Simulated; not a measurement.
Values are calculated unless marked as measured or tabulated.
How relativity changes the ionisation of the nobelium ion No3+ ([Rn] 5f13) to No4+ ([Rn] 5f12). Spin-unpolarised spherical Kohn-Sham, PBEsol, point nucleus unless stated (finite: rms radius 5.8989 fm), a radial shooting solver on a logarithmic mesh with Libxc functionals. A level marked "c x" has the speed of light scaled by that factor and shares open shells by 2j + 1; other Dirac levels either fill j = l - 1/2 first or share by 2j + 1.

level                               E(No3+) (hartree)  E(No4+) (hartree)  IE (eV)   HOMO  <r> HOMO (bohr)
non-rel.                                  -32786.7455        -32784.7254   54.969     5f           0.9407
scalar-rel.                               -36582.2861        -36580.6217   45.290     5f            1.007
scalar-rel., finite nucleus               -36531.5153        -36529.8499   45.317     5f            1.006
Dirac, 2j+1 shares                        -36801.7230        -36800.0772   44.785  5f7/2            1.026
Dirac, low j first                        -36801.7619        -36800.1588   43.622  5f7/2            1.026
Dirac, 2j+1 shares, finite nucleus        -36749.4441        -36747.7971   44.817  5f7/2            1.025
Dirac, c x 1.5                            -34235.2401        -34233.3853   50.472  5f7/2           0.9727
Dirac, c x 2                              -33555.8477        -33553.9202   52.449  5f7/2           0.9578
Dirac, c x 100                            -32787.0333        -32785.0133   54.968  5f7/2           0.9407

NIST Atomic Spectra Database: 41.5 eV (semi-empirical). The relativistic part of the total energy of No3+ is -3963 hartree (Dirac, 2j+1 shares, finite nucleus), 12 % of the non-relativistic value. Spin polarisation and multiplet splitting of open shells are left out at every level.

Beside tabulated values, note that relativity, absent from the non-relativistic runs, is large for the heavy elements, and spin-unpolarised runs miss the spin-polarisation part of the exchange energy of open shells, and scalar-relativistic runs lack spin-orbit coupling.

Time and hardware: 18 timed runs behind this took 0.14 to 0.26 s of wall time each (median 0.23 s), on one thread (processor not recorded).
